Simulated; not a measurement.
C3H2, SMILES `[CH]C#C` (charge 0, multiplicity 3).

Cartesian coordinates (Å):
```xyz
5

C     -1.2565     0.0462     0.6248
C     -0.0012    -0.0105     0.4645
C      1.2501    -0.1033     0.2888
H     -2.3004     0.1672     0.7905
H      2.3080    -0.0996     0.1761
```
Charge 0, spin multiplicity 3.

Problem. Give the CASSCF energy (equal to the ROHF energy for a triplet in this active space) and the corrected energy for all-electron SC-NEVPT2@CASSCF(2e,2o)/cc-pVTZ // PBE0-D3(BJ)/def2-TZVP.

Solution. 
```json
{
 "CASSCF energy": "-114.6188 Ha",
 "corrected_energy": "-115.0859 Ha"
}
```
